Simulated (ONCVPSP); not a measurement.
**astatine: ONCV pseudisation with LDA (Perdew-Wang 92), scalar-relativistic reference atom.**

ONCVPSP 4.0.1 was run on this input:

```
# ATOM AND REFERENCE CONFIGURATION
# atsym  z   nc   nv     iexc    psfile
  At 85.00   13    2  -001012      upf
#
#   n    l    f
    1    0    2.00
    2    0    2.00
    2    1    6.00
    3    0    2.00
    3    1    6.00
    3    2   10.00
    4    0    2.00
    4    1    6.00
    4    2   10.00
    4    3   14.00
    5    0    2.00
    5    1    6.00
    5    2   10.00
    6    0    1.50
    6    1    5.50
#
# PSEUDOPOTENTIAL AND OPTIMIZATION
# lmax
    2
#
#   l,   rc,      ep,       ncon, nbas, qcut
    0    1.40    0.00    4    8    5.00
    1    2.15    0.00    4    9    3.20
    2    2.25    0.35    4    8    3.80
#
# LOCAL POTENTIAL
# lloc, lpopt,  rc(5),   dvloc0
    4    5    1.15    0.00
#
# VANDERBILT-KLEINMAN-BYLANDER PROJECTORs
# l, nproj, debl
    0    2    2.80
    1    1    2.80
    2    1    2.50
#
# MODEL CORE CHARGE
# icmod, fcfact, rcfact
    1    0.65    0.00
#
# LOG DERIVATIVE ANALYSIS
# epsh1, epsh2, depsh
   -2.00    5.00    0.02
#
# OUTPUT GRID
# rlmax, drl
    6.00    0.01
#
# TEST CONFIGURATIONS
# ncnf
    4
# nvcnf
#   n    l    f
    2
    6    0    2.00
    6    1    5.00
#
    2
    6    0    2.00
    6    1    4.00
#
    2
    6    0    2.00
    6    1    3.00
#
    2
    6    0    1.00
    6    1    5.00
#
```

Command:

```bash
oncvpsp.x < At.dat > At.out
```

Output (shortened: citation, most of the input echo, consistency checks and plot data are left out):

```
ONCVPSP  (Optimized Norm-Conservinng Vanderbilt PSeudopotential)
scalar-relativistic version 4.0.1

#   n    l    f        energy (Ha)
    1    0    2.00    -3.5232244E+03
    2    0    2.00    -6.3879425E+02
    2    1    6.00    -5.4333051E+02
    3    0    2.00    -1.5586917E+02
    3    1    6.00    -1.2879901E+02
    3    2   10.00    -1.0245767E+02
    4    0    2.00    -3.6705848E+01
    4    1    6.00    -2.7841670E+01
    4    2   10.00    -1.7984331E+01
    4    3   14.00    -7.1922433E+00
    5    0    2.00    -6.8932909E+00
    5    1    6.00    -4.3268315E+00
    5    2   10.00    -1.4889304E+00
    6    0    1.50    -7.4038221E-01
    6    1    5.50    -2.6302201E-01

Reference configufation results
  iterations    24
  all-electron total energy (Ha)   -2.28557194D+04

Begin loop to  construct optimized pseudo wave functions
and semi-local pseudopoentials for all angular momenta

   Wellstate for l =  0  n =  8
     eigenvalue =   2.0596
     asymptotic potential =   2.5596
     half-point radius =  3.7384

Calculating optimized projector #   1

 for l=   0

    Fraction of norm inside rc  0.178556
    Optimizing pswf for qcut=   5.01 a_B^-1,  ecut=  12.56 Ha

optimize: ERROR ps0norm > uunorm, code will stop
```

The run stopped because the continuity conditions at rc already need more norm inside rc than the all-electron wave has, so norm conservation cannot be met.

The run took about 0.32 s on one core of a shared server CPU.
